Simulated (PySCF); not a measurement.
PySCF input file for B(H)3(PH3) cation (BH₆P), SMILES B.P (of its parts, which are bonded in the computed structure), charge +1, multiplicity 2, ωB97X/def2-TZVPD. Geometry: r2SCAN-D4/def2-TZVP. The multiplicity is an assumed one; other spin states were not compared. The isomer is the one that the SMILES or the coordinates give; other isomers of the formula were not compared.

```python
import numpy as np
from pyscf import gto, scf, dft, lo
from pyscf.data import radii
from pyscf.prop.polarizability import uks as pol

mol = gto.M(
    atom='''
    B    -0.15514314   -1.30715490    0.00000000
    H     0.85926147   -1.92111966    0.49796778
    H    -1.18681756   -1.87575541   -0.00000000
    H     0.85926147   -1.92111966   -0.49796778
    P     0.00948695    0.58809606   -0.00000000
    H    -0.61202741    1.17990369    1.11150155
    H    -0.61202741    1.17990369   -1.11150154
    H     1.32576085    1.07252099   -0.00000000
    ''',
    basis='def2-TZVPD',
    charge=1,
    spin=1,
    max_memory=1600,
    verbose=4,
)
mf = dft.UKS(mol, xc='wb97x').density_fit(auxbasis='def2-universal-jkfit')
mf.grids.level = 3
mf.conv_tol = 1e-10
mf.max_cycle = 100
mf.kernel()
fine, coarse = mf.grids, dft.Grids(mol).set(level=1).build(with_non0tab=True)
for _ in range(3):  # follow internal instabilities
    mf.grids = coarse
    mo, _, stable, _ = mf.stability(return_status=True, nroots=4)
    mf.grids = fine
    if stable:
        break
    mf.kernel(mf.make_rdm1(mo, mf.mo_occ))
mf.analyze()

dm = mf.make_rdm1()
dma, dmb = (dm[0], dm[1]) if dm.ndim == 3 else (dm / 2, dm / 2)
S, Zs, sl = mol.intor('int1e_ovlp'), mol.atom_charges(), mol.aoslice_by_atom()[:, 2:]
def atom_sum(d, blocks=sl):
    return np.array([d[p0:p1].sum() for p0, p1 in blocks])
pop = {'Mulliken': (atom_sum(np.diag(dma @ S)), atom_sum(np.diag(dmb @ S)))}
for name, c in (('lowdin', lo.orth_ao(mol, 'lowdin', pre_orth_ao=None)), ('meta_lowdin', lo.orth_ao(mol, 'meta_lowdin'))):
    c = S @ c
    pop[name] = (atom_sum(np.diag(c.T @ dma @ c)), atom_sum(np.diag(c.T @ dmb @ c)))

for name, (a, b) in pop.items():
    print(name, 'charges', (Zs - a - b).round(4), 'spin', (a - b).round(4))
PS, RS = (dma + dmb) @ S, (dma - dmb) @ S
mayer = np.array([[(PS[a:b, c:d] * PS[c:d, a:b].T + RS[a:b, c:d] * RS[c:d, a:b].T).sum() for c, d in sl] for a, b in sl])
c = S @ lo.orth_ao(mol, 'lowdin', pre_orth_ao=None)
wa, wb = c.T @ dma @ c, c.T @ dmb @ c
wiberg = np.array([[2 * (wa[a:b, e:f]**2 + wb[a:b, e:f]**2).sum() for e, f in sl] for a, b in sl])
for i in range(mol.natm):
    for j in range(i):
        if max(mayer[i, j], wiberg[i, j]) > 0.1:
            print(f'bond order {mol.atom_symbol(j)}{j + 1}-{mol.atom_symbol(i)}{i + 1}: Mayer {mayer[i, j]:.3f}, Wiberg (Lowdin) {wiberg[i, j]:.3f}')
# multipoles about the centre of nuclear charge
Zn = np.array([gto.charge(mol.atom_pure_symbol(i)) for i in range(mol.natm)])
O = Zn @ mol.atom_coords() / Zn.sum()
R = mol.atom_coords() - O
with mol.with_common_orig(O):
    r, rr = mol.intor('int1e_r'), mol.intor('int1e_rr').reshape(3, 3, mol.nao, mol.nao)
dip = (Zs @ R - np.einsum('xij,ij->x', r, dma + dmb)) * 2.541746473
q2 = np.einsum('a,ax,ay->xy', Zs, R, R) - np.einsum('xyij,ij->xy', rr, dma + dmb)
quad = (1.5 * q2 - 0.5 * np.trace(q2) * np.eye(3)) * 1.3450342
print('dipole / D', dip.round(4), 'traceless quadrupole (Buckingham) / D A', quad.round(4))
# charges fitted to the electrostatic potential on shells of 1.4 to 2.0 van der Waals radii
rv = radii.VDW[Zn]
leb = dft.LebedevGrid.MakeAngularGrid(50)[:, :3]
pts = np.vstack([p for s in (1.4, 1.6, 1.8, 2.0) for i in range(mol.natm) for p in [mol.atom_coord(i) + s * rv[i] * leb]
                 for p in [p[(np.linalg.norm(p[:, None] - mol.atom_coords(), axis=2) >= s * rv - 1e-6).all(1)]]])
A = 1 / np.linalg.norm(pts[:, None] - mol.atom_coords(), axis=2)
V = A @ Zs - np.hstack([np.einsum('gij,ij->g', mol.intor('int1e_grids', grids=p), dma + dmb) for p in np.array_split(pts, 40)])
n = mol.natm
esp = np.linalg.solve(np.block([[A.T @ A, np.ones((n, 1))], [np.ones((1, n)), np.zeros((1, 1))]]), np.r_[A.T @ V, mol.charge])[:n]
print('ESP charges', esp.round(4))
p = pol.Polarizability(mf)
p.max_cycle_cphf = 60
try:
    alpha = p.polarizability()
except RuntimeError as err:
    print('polarisability failed:', err)
```

Output:

```
PySCF version 2.14.0

[INPUT] verbose = 4
[INPUT] num. atoms = 8
[INPUT] num. electrons = 25
[INPUT] charge = 1
[INPUT] spin (= nelec alpha-beta = 2S) = 1
[INPUT] symmetry False subgroup None
[INPUT] Mole.unit = angstrom
[INPUT] Symbol           X                Y                Z      unit          X                Y                Z       unit  Magmom
[INPUT]  1 B     -0.155143140000  -1.307154900000   0.000000000000 AA   -0.293178044705  -2.470164763383   0.000000000000 Bohr   0.0
[INPUT]  2 H      0.859261470000  -1.921119660000   0.497967780000 AA    1.623768847691  -3.630390009918   0.941022723058 Bohr   0.0
[INPUT]  3 H     -1.186817560000  -1.875755410000   0.000000000000 AA   -2.242760148225  -3.544664001571   0.000000000000 Bohr   0.0
[INPUT]  4 H      0.859261470000  -1.921119660000  -0.497967780000 AA    1.623768847691  -3.630390009918  -0.941022723058 Bohr   0.0
[INPUT]  5 P      0.009486950000   0.588096060000   0.000000000000 AA    0.017927737257   1.111340488336   0.000000000000 Bohr   0.0
[INPUT]  6 H     -0.612027410000   1.179903690000   1.111501550000 AA   -1.156564185627   2.229694827464   2.100433516530 Bohr   0.0
[INPUT]  7 H     -0.612027410000   1.179903690000  -1.111501540000 AA   -1.156564185627   2.229694827464  -2.100433497632 Bohr   0.0
[INPUT]  8 H      1.325760850000   1.072520990000   0.000000000000 AA    2.505324913171   2.026770933947   0.000000000000 Bohr   0.0

nuclear repulsion = 58.9644362324066
number of shells = 58
number of NR pGTOs = 187
number of NR cGTOs = 134
basis = def2-TZVPD
ecp = {}


[settings echo left out]
init E= -369.728337861041
  alpha nocc = 13  HOMO = -0.179669610928139  LUMO = 0.0305345070769418
  beta  nocc = 12  HOMO = -0.39864149531958  LUMO = -0.179669610928132

WARN: HOMO -0.179669610928139 >= LUMO -0.179669610928132

cycle= 1 E= -369.398271400514  delta_E= 0.33  |g|= 0.22  |ddm|= 1.35
  alpha nocc = 13  HOMO = -0.598465913207381  LUMO = -0.163317791050966
[...]
spin_pop of  3 H 3px       0.00023
spin_pop of  3 H 3py       0.00006
spin_pop of  3 H 3pz      -0.00003
spin_pop of  4 P 1s       -0.00000
spin_pop of  4 P 2s       -0.00009
spin_pop of  4 P 3s       -0.00602
spin_pop of  4 P 4s        0.00004
spin_pop of  4 P 5s       -0.00001
spin_pop of  4 P 6s       -0.00000
spin_pop of  4 P 2px      -0.00000
spin_pop of  4 P 2py      -0.00000
spin_pop of  4 P 2pz      -0.00000
spin_pop of  4 P 3px      -0.00239
spin_pop of  4 P 3py      -0.01996
spin_pop of  4 P 3pz      -0.00921
spin_pop of  4 P 4px       0.00016
spin_pop of  4 P 4py       0.00004
spin_pop of  4 P 4pz       0.00063
spin_pop of  4 P 5px       0.00000
spin_pop of  4 P 5py      -0.00000
spin_pop of  4 P 5pz       0.00014
spin_pop of  4 P 6px       0.00001
spin_pop of  4 P 6py      -0.00001
spin_pop of  4 P 6pz       0.00006
spin_pop of  4 P 3dxy     -0.00001
spin_pop of  4 P 3dyz      0.00511
spin_pop of  4 P 3dz^2    -0.00017
spin_pop of  4 P 3dxz      0.00034
spin_pop of  4 P 3dx2-y2    0.00015
spin_pop of  4 P 4dxy      0.00008
spin_pop of  4 P 4dyz      0.00054
spin_pop of  4 P 4dz^2     0.00004
spin_pop of  4 P 4dxz      0.00006
spin_pop of  4 P 4dx2-y2   -0.00001
spin_pop of  4 P 5dxy      0.00003
spin_pop of  4 P 5dyz     -0.00002
spin_pop of  4 P 5dz^2    -0.00000
spin_pop of  4 P 5dxz      0.00008
spin_pop of  4 P 5dx2-y2   -0.00003
spin_pop of  4 P 4f-3      0.00003
spin_pop of  4 P 4f-2      0.00026
spin_pop of  4 P 4f-1     -0.00003
spin_pop of  4 P 4f+0      0.00002
spin_pop of  4 P 4f+1      0.00000
spin_pop of  4 P 4f+2      0.00004
spin_pop of  4 P 4f+3     -0.00000
spin_pop of  5 H 1s        0.02557
spin_pop of  5 H 2s        0.00015
spin_pop of  5 H 3s        0.00013
spin_pop of  5 H 2px       0.00013
spin_pop of  5 H 2py      -0.00004
spin_pop of  5 H 2pz       0.00026
spin_pop of  5 H 3px       0.00003
spin_pop of  5 H 3py       0.00002
spin_pop of  5 H 3pz       0.00013
spin_pop of  6 H 1s        0.02557
spin_pop of  6 H 2s        0.00015
spin_pop of  6 H 3s        0.00013
spin_pop of  6 H 2px       0.00013
spin_pop of  6 H 2py      -0.00004
spin_pop of  6 H 2pz       0.00026
spin_pop of  6 H 3px       0.00003
spin_pop of  6 H 3py       0.00002
spin_pop of  6 H 3pz       0.00013
spin_pop of  7 H 1s        0.00024
spin_pop of  7 H 2s        0.00002
spin_pop of  7 H 3s       -0.00000
spin_pop of  7 H 2px       0.00001
spin_pop of  7 H 2py       0.00002
spin_pop of  7 H 2pz       0.00002
spin_pop of  7 H 3px       0.00001
spin_pop of  7 H 3py      -0.00001
spin_pop of  7 H 3pz       0.00002
 ** Mulliken Spin Density (per atom)  **
spin density of  0 B =      0.74821
spin density of  1 H =      0.12522
spin density of  2 H =     -0.02164
spin density of  3 H =      0.12522
spin density of  4 P =     -0.03009
spin density of  5 H =      0.02638
spin density of  6 H =      0.02638
spin density of  7 H =      0.00032
 ** Mulliken pop alpha/beta on meta-lowdin orthogonal AOs **
 ** Mulliken pop       alpha | beta **
pop of  0 B 1s        0.99986 | 0.99988
pop of  0 B 2s        0.44963 | 0.41442
pop of  0 B 3s        0.00268 | 0.00277
pop of  0 B 4s        0.00037 | 0.00032
pop of  0 B 5s        0.00016 | 0.00015
pop of  0 B 6s        0.00040 | 0.00036
pop of  0 B 2px       0.46753 | 0.45857
pop of  0 B 2py       0.41629 | 0.40134
pop of  0 B 2pz       0.69344 | 0.00903
pop of  0 B 3px       0.00496 | 0.00463
pop of  0 B 3py       0.00421 | 0.00392
pop of  0 B 3pz       0.00143 | 0.00100
pop of  0 B 4px       0.00039 | 0.00033
pop of  0 B 4py       0.00006 | 0.00005
pop of  0 B 4pz       0.00047 | 0.00016
pop of  0 B 3dxy      0.00098 | 0.00094
pop of  0 B 3dyz      0.00041 | 0.00007
pop of  0 B 3dz^2     0.00080 | 0.00214
pop of  0 B 3dxz      0.00397 | 0.00002
pop of  0 B 3dx2-y2    0.00215 | 0.00206
pop of  0 B 4dxy      0.00093 | 0.00092
pop of  0 B 4dyz      0.00041 | 0.00019
pop of  0 B 4dz^2     0.00005 | 0.00016
pop of  0 B 4dxz      0.00009 | 0.00003
pop of  0 B 4dx2-y2    0.00007 | 0.00009
pop of  0 B 5dxy      0.00115 | 0.00111
pop of  0 B 5dyz      0.00081 | 0.00078
pop of  0 B 5dz^2     0.00008 | 0.00007
pop of  0 B 5dxz      0.00002 | 0.00001
pop of  0 B 5dx2-y2    0.00018 | 0.00018
pop of  0 B 4f-3      0.00101 | 0.00082
pop of  0 B 4f-2      0.00012 | 0.00002
pop of  0 B 4f-1      0.00021 | 0.00044
pop of  0 B 4f+0      0.00013 | 0.00000
pop of  0 B 4f+1      0.00026 | 0.00055
pop of  0 B 4f+2      0.00007 | 0.00000
pop of  0 B 4f+3      0.00007 | 0.00007
pop of  1 H 1s        0.43831 | 0.31466
pop of  1 H 2s        0.00570 | 0.00496
pop of  1 H 3s        0.00131 | 0.00080
pop of  1 H 2px       0.00059 | 0.00035
pop of  1 H 2py       0.00083 | 0.00044
pop of  1 H 2pz       0.00105 | 0.00162
pop of  1 H 3px       0.00049 | 0.00026
pop of  1 H 3py       0.00061 | 0.00055
pop of  1 H 3pz       0.00048 | 0.00051
pop of  2 H 1s        0.43263 | 0.45524
pop of  2 H 2s        0.00287 | 0.00252
pop of  2 H 3s        0.00107 | 0.00095
pop of  2 H 2px       0.00094 | 0.00094
pop of  2 H 2py       0.00086 | 0.00083
pop of  2 H 2pz       0.00014 | 0.00001
pop of  2 H 3px       0.00047 | 0.00048
pop of  2 H 3py       0.00093 | 0.00086
pop of  2 H 3pz       0.00034 | 0.00008
pop of  3 H 1s        0.43831 | 0.31466
pop of  3 H 2s        0.00570 | 0.00496
pop of  3 H 3s        0.00131 | 0.00080
pop of  3 H 2px       0.00059 | 0.00035
pop of  3 H 2py       0.00083 | 0.00044
pop of  3 H 2pz       0.00105 | 0.00162
pop of  3 H 3px       0.00049 | 0.00026
pop of  3 H 3py       0.00061 | 0.00055
pop of  3 H 3pz       0.00048 | 0.00051
pop of  4 P 1s        0.99998 | 0.99998
pop of  4 P 2s        0.99801 | 0.99810
pop of  4 P 3s        0.63647 | 0.64250
pop of  4 P 4s        0.00251 | 0.00246
pop of  4 P 5s        0.00041 | 0.00041
pop of  4 P 6s        0.00018 | 0.00018
pop of  4 P 2px       0.99992 | 0.99992
pop of  4 P 2py       0.99993 | 0.99993
pop of  4 P 2pz       0.99992 | 0.99992
pop of  4 P 3px       0.49525 | 0.49764
pop of  4 P 3py       0.52214 | 0.54210
pop of  4 P 3pz       0.49864 | 0.50784
pop of  4 P 4px       0.00636 | 0.00620
pop of  4 P 4py       0.00455 | 0.00451
pop of  4 P 4pz       0.00624 | 0.00561
pop of  4 P 5px       0.00023 | 0.00023
pop of  4 P 5py       0.00040 | 0.00040
pop of  4 P 5pz       0.00036 | 0.00022
pop of  4 P 6px       0.00016 | 0.00015
pop of  4 P 6py       0.00005 | 0.00006
pop of  4 P 6pz       0.00017 | 0.00011
pop of  4 P 3dxy      0.00178 | 0.00179
pop of  4 P 3dyz      0.00701 | 0.00190
pop of  4 P 3dz^2     0.00384 | 0.00401
pop of  4 P 3dxz      0.00362 | 0.00328
pop of  4 P 3dx2-y2    0.00476 | 0.00461
pop of  4 P 4dxy      0.00202 | 0.00194
pop of  4 P 4dyz      0.00166 | 0.00112
pop of  4 P 4dz^2     0.00069 | 0.00066
pop of  4 P 4dxz      0.00083 | 0.00076
pop of  4 P 4dx2-y2    0.00055 | 0.00056
pop of  4 P 5dxy      0.00016 | 0.00013
pop of  4 P 5dyz      0.00001 | 0.00002
pop of  4 P 5dz^2     0.00007 | 0.00007
pop of  4 P 5dxz      0.00009 | 0.00001
pop of  4 P 5dx2-y2    0.00016 | 0.00018
pop of  4 P 4f-3      0.00049 | 0.00046
pop of  4 P 4f-2      0.00027 | 0.00001
pop of  4 P 4f-1      0.00036 | 0.00039
pop of  4 P 4f+0      0.00003 | 0.00001
pop of  4 P 4f+1      0.00057 | 0.00056
pop of  4 P 4f+2      0.00005 | 0.00001
pop of  4 P 4f+3      0.00013 | 0.00013
pop of  5 H 1s        0.46031 | 0.43474
pop of  5 H 2s        0.00472 | 0.00456
pop of  5 H 3s        0.00070 | 0.00057
pop of  5 H 2px       0.00097 | 0.00084
pop of  5 H 2py       0.00080 | 0.00084
pop of  5 H 2pz       0.00218 | 0.00192
pop of  5 H 3px       0.00074 | 0.00071
pop of  5 H 3py       0.00073 | 0.00072
pop of  5 H 3pz       0.00047 | 0.00034
pop of  6 H 1s        0.46031 | 0.43474
pop of  6 H 2s        0.00472 | 0.00456
pop of  6 H 3s        0.00070 | 0.00057
pop of  6 H 2px       0.00097 | 0.00084
pop of  6 H 2py       0.00080 | 0.00084
pop of  6 H 2pz       0.00218 | 0.00192
pop of  6 H 3px       0.00074 | 0.00071
pop of  6 H 3py       0.00073 | 0.00072
pop of  6 H 3pz       0.00047 | 0.00034
pop of  7 H 1s        0.45042 | 0.45017
pop of  7 H 2s        0.00457 | 0.00455
pop of  7 H 3s        0.00055 | 0.00055
pop of  7 H 2px       0.00265 | 0.00264
pop of  7 H 2py       0.00072 | 0.00070
pop of  7 H 2pz       0.00031 | 0.00029
pop of  7 H 3px       0.00021 | 0.00021
pop of  7 H 3py       0.00070 | 0.00070
pop of  7 H 3pz       0.00080 | 0.00078
In total            13.00000 | 12.00000
 [note: PySCF takes these on meta-Lowdin orbitals]
 ** Mulliken atomic charges   ( Nelec_alpha | Nelec_beta ) **
charge of  0B =     -0.36343  (     3.05582      2.30761 )
charge of  1H =      0.22647  (     0.44937      0.32416 )
charge of  2H =      0.09783  (     0.44026      0.46190 )
charge of  3H =      0.22647  (     0.44937      0.32416 )
charge of  4P =      0.56789  (     7.20101      7.23110 )
charge of  5H =      0.08314  (     0.47162      0.44524 )
charge of  6H =      0.08314  (     0.47162      0.44524 )
charge of  7H =      0.07848  (     0.46092      0.46060 )

WARN: System has nonzero charge 1; the dipole moment is origin-dependent.
Location of origin: [0. 0. 0.]

Dipole moment(X, Y, Z, Debye):  1.36415, -0.19341,  0.00000
Mulliken charges [-0.0654  0.2266  0.0477  0.2266 -0.1073  0.2237  0.2237  0.2243] spin [ 0.7446  0.1205 -0.0229  0.1205 -0.0125  0.0226  0.0226  0.0047]
lowdin charges [-2.902e-01  1.362e-01  2.600e-02  1.362e-01  9.876e-01  1.900e-03
  1.900e-03  4.000e-04] spin [ 0.5721  0.1432  0.0267  0.1432  0.0888  0.0135  0.0135 -0.0011]
meta_lowdin charges [-0.3634  0.2265  0.0978  0.2265  0.5679  0.0831  0.0831  0.0785] spin [ 7.482e-01  1.252e-01 -2.160e-02  1.252e-01 -3.010e-02  2.640e-02
  2.640e-02  3.000e-04]
bond order B1-H2: Mayer 0.620, Wiberg (Lowdin) 0.679
bond order B1-H3: Mayer 1.005, Wiberg (Lowdin) 0.891
bond order H2-H3: Mayer -0.010, Wiberg (Lowdin) 0.102
bond order B1-H4: Mayer 0.620, Wiberg (Lowdin) 0.679
bond order H2-H4: Mayer 0.323, Wiberg (Lowdin) 0.343
bond order H3-H4: Mayer -0.010, Wiberg (Lowdin) 0.102
bond order B1-P5: Mayer 0.874, Wiberg (Lowdin) 1.260
bond order H2-P5: Mayer 0.017, Wiberg (Lowdin) 0.135
bond order H3-P5: Mayer -0.001, Wiberg (Lowdin) 0.152
bond order H4-P5: Mayer 0.017, Wiberg (Lowdin) 0.135
bond order B1-H6: Mayer 0.003, Wiberg (Lowdin) 0.151
bond order P5-H6: Mayer 0.906, Wiberg (Lowdin) 0.943
bond order B1-H7: Mayer 0.003, Wiberg (Lowdin) 0.151
bond order P5-H7: Mayer 0.906, Wiberg (Lowdin) 0.943
bond order H6-H7: Mayer 0.004, Wiberg (Lowdin) 0.103
bond order B1-H8: Mayer 0.009, Wiberg (Lowdin) 0.147
bond order P5-H8: Mayer 0.904, Wiberg (Lowdin) 0.947
bond order H6-H8: Mayer 0.002, Wiberg (Lowdin) 0.102
bond order H7-H8: Mayer 0.002, Wiberg (Lowdin) 0.102
dipole / D [ 1.3642 -0.1934  0.    ] traceless quadrupole (Buckingham) / D A [[-2.0741 -4.4977 -0.    ]
 [-4.4977  6.7561  0.    ]
 [-0.      0.     -4.682 ]]
ESP charges [-0.1583  0.2071  0.0683  0.2071  0.1746  0.1752  0.1752  0.1509]
Isotropic polarizability 38.1306742961
Polarizability anisotropy 10.8134376362
 [note: PySCF takes this from the diagonal elements only; the xy element, -1.73 bohr^3, is left out, so the full anisotropy is somewhat larger]
```

The run converged.

Cost: roughly 2.2 core-minutes.
